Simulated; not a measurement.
S3+, 13 electrons, occupied as [Ne] 3s1 3p2 (not the ground configuration).

Method: scalar-relativistic Kohn-Sham, PBEsol, spin-polarised, spherical densities, point nucleus; open shells are filled with parallel spins first; computed with a radial shooting solver on a logarithmic mesh with Libxc functionals.

Energy parts (eV):
part                      energy
total                 -10765.169
kinetic                10807.139
electron-nucleus      -25157.844
Hartree                 4233.599
exchange-correlation    -648.062

Orbitals (lengths in bohr, moments of r in powers of bohr; <r^-3> diverges for s and p1/2; r(max) is where P^2 peaks):
| orbital | occ. | eigenvalue (eV) | <r^2> | <r^-3> | r(max) |
|---|---|---|---|---|---|
| 1s up | 1 | -2445.772 | 0.01266 | - | 0.06336 |
| 1s down | 1 | -2445.092 | 0.01266 | - | 0.06336 |
| 2s up | 1 | -253.9181 | 0.2728 | - | 0.3882 |
| 2s down | 1 | -253.1213 | 0.2716 | - | 0.3885 |
| 2p up | 3 | -199.1880 | 0.2437 | 81.72 | 0.3251 |
| 2p down | 3 | -198.2421 | 0.2420 | 81.79 | 0.3255 |
| 3s up | 1 | -54.5178 | 2.588 | - | 1.335 |
| 3p up | 2 | -42.4179 | 3.085 | 8.938 | 1.430 |

The highest occupied level is 3p up at -42.418 eV. The density falls to 0.001 e/bohr^3 at r = 3.14 bohr. Summed over all electrons, <r^2> = 10.78 bohr^2, which gives a Langevin (diamagnetic) susceptibility term of -8.54 x 10^-6 cm^3/mol.

Run time: the run behind this needed 0.11 s of wall time on one thread (processor not recorded).
